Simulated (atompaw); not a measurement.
**Building the PAW (atompaw) potential for Ga (PBE, scalar-relativistic).**

atompaw 4.2.0.5 was run on this input:

```
Ga 31
GGA-PBE scalarrelativistic loggrid 1500 logderivrange -5 5 251
4 4 3 0 0 0
4 0 1
4 1 0
0 0 0
c
c
c
v
c
c
v
v
2
2.25 2.00 1.75 1.30
y
-0.1
n
y
-0.55
n
y
-0.9
n
bloechl besselshape
3 0 troulliermartins
PWSCFOUT
UPFDX 0.0125d0 UPFXMIN -7.d0 UPFZMESH 31.d0
END
```

Command:

```bash
atompaw < Ga.input > Ga.log
```

Resulting log (summary file):

```
[... start of the log left out ...]

 Exchange-correlation type: GGA, Perdew-Burke-Ernzerhof

 Radial integration grid is logarithmic
 r0 =   2.7104631E-04 h =   8.4024356E-03   n =      1500 rmax =   8.0000000E+01

 Scalar relativistic calculation

 SCatom converged in   2 iterations
   nz     =  31.00
   delta  =       4.053538359027E-17

 Valence Electron Orbital energies:
  n  l      occupancy      energy
   4  0      1.0000000E+00 -1.9160845E+00
   4  1      0.0000000E+00 -1.3037550E+00
   3  2      1.0000000E+01 -2.8927728E+00

 Total energy
   Total                    :    -3885.90468047005470
   Valence                  :     -275.74766254224460

 PAW parameters:
       lmax =            2
         rc =    2.2498745245581104
        irc =         1075
   rc_shape =    2.0001562672745261
    rc_vloc =    1.7632709440535985
    rc_core =    1.3029469679094599

iter nodes cp cpmin cpmax 999 1 -7.5618723E-01 -1.0000000E+02 -4.2827541E-01
iter nodes del 999 1 12.853376828947486
bsolv iter cp 1000 -1.4172522524294553
iter nodes cp cpmin cpmax 1000 1 -1.4172523E+00 -1.0000000E+02 -4.2827541E-01
iter nodes del 1000 1 32.274994235671983
terminating projector 1000
```

The run stopped because the iteration for the Blöchl projector did not settle.

The run took about 5.6 s on one core of a shared server CPU.
